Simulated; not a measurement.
The numbers below are computed, except where a source is named.
Species: neutral caesium. Configuration: [Xe] 6s0.75 6p0.25 (fractional occupations, a model configuration).

Code: a radial shooting solver on a logarithmic mesh with Libxc functionals. Model: Dirac Kohn-Sham, PBE, spin-unpolarised, spherical densities, finite nucleus; open shells fill j = l - 1/2 first; Fermi nuclear charge, rms radius 4.8041 fm.

Energy parts (hartree):
part                       energy
total                  -7789.9666
kinetic                 8295.0507
electron-nucleus      -18941.5675
Hartree                 3049.2113
exchange-correlation    -192.6611

Orbitals (lengths in bohr, moments of r in powers of bohr; r(90%) holds 90 % of the orbital's charge):
| orbital | occ. | eigenvalue (hartree) | <r^2> | r(90%) |
|---|---|---|---|---|
| 1s1/2 | 2 | -1314.479 | 0.0009251 | 0.0470 |
| 2s1/2 | 2 | -206.1250 | 0.01477 | 0.173 |
| 2p1/2 | 2 | -193.9216 | 0.01089 | 0.154 |
| 2p3/2 | 4 | -180.9761 | 0.01216 | 0.162 |
| 3s1/2 | 2 | -42.86195 | 0.1021 | 0.439 |
| 3p1/2 | 2 | -37.76331 | 0.09687 | 0.434 |
| 3p3/2 | 4 | -35.28247 | 0.1047 | 0.451 |
| 3d3/2 | 4 | -26.32279 | 0.08710 | 0.426 |
| 3d5/2 | 6 | -25.79612 | 0.08935 | 0.431 |
| 4s1/2 | 2 | -8.09708 | 0.5450 | 1.000 |
| 4p1/2 | 2 | -6.26732 | 0.5912 | 1.05 |
| 4p3/2 | 4 | -5.76135 | 0.6370 | 1.09 |
| 4d3/2 | 4 | -2.78641 | 0.8038 | 1.26 |
| 4d5/2 | 6 | -2.70245 | 0.8241 | 1.27 |
| 5s1/2 | 2 | -0.99219 | 3.421 | 2.52 |
| 5p1/2 | 2 | -0.54905 | 4.656 | 2.98 |
| 5p3/2 | 4 | -0.48909 | 5.119 | 3.13 |
| 6s1/2 | 0.75 | -0.08238 | 36.73 | 8.46 |
| 6p1/2 | 0.25 | -0.03427 | 70.84 | 11.8 |
| 6p3/2 | 0 | -0.03175 | 76.34 | 12.3 |

The highest occupied level is 6p1/2 at -0.933 eV. The density falls to 0.001 e/bohr^3 at r = 4.59 bohr.

Timing: the run behind this took 0.19 s of wall time on one thread (processor not recorded).
